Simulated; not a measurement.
Reactions of `C[S][Sn][Br]`.

Calculated with an electronic-structure code (gas phase, PBE0-D4/def2-TZVP geometries, no zero-point term in ΔE). CCSD(T)/CBS adds triple-zeta CCSD(T) − MP2 to the extrapolated MP2 energy (def2 sets, frozen cores). This one scheme is used for every species. def2 core potentials past Kr. For Br, Sn outer-core shells are correlated without core-valence functions, which leaves a few kJ/mol of doubt a bond. Scalar relativity is left out up to krypton. Each species was taken in one conformer, which may not be the lowest.

**Question.** Order these by ΔE at CCSD(T)/CBS, lowest first. (Best estimate.)
A. `C[S][Sn][Br]` + HCl → `C[S][Sn][Cl]` + HBr
B. `C[S][Sn][Br]` + CH₃OH → `C[O][Sn][S]C` + HBr
C. `C[S][Sn][Br]` + NH₃ → `C[S][Sn][NH2]` + HBr
D. `C[S][Sn][Br]` + HCl → `[Cl][Sn][Br]` + CH₃SH
E. `C[S][Sn][Br]` + H₂O → `[OH][Sn][Br]` + CH₃SH
F. `C[S][Sn][Br]` + HBr → `[Br][Sn][Br]` + CH₃SH
G. `C[S][Sn][Br]` + NH₃ → `[NH2][Sn][Br]` + CH₃SH
H. `C[S][Sn][Br]` + H–F → `[F][Sn][Br]` + CH₃SH

**Answer.** F (-43.0 kJ/mol), D (-27.9 kJ/mol), H (+2.9 kJ/mol), A (+16.5 kJ/mol), E (+41.6 kJ/mol), G (+57.2 kJ/mol), B (+98.4 kJ/mol), C (+117.6 kJ/mol).

Largest T1 diagnostic: 0.016, for `C[O][Sn][S]C`.

Wall times of runs on species here: PBE0-D4/def2-TZVP vibrational analysis (14 runs), 0.8 s to 1.8 min each. They ran on 2 to 4 threads of various AMD EPYC, Arm Neoverse and Intel Xeon processors (where recorded). Some shared hosts; development build.
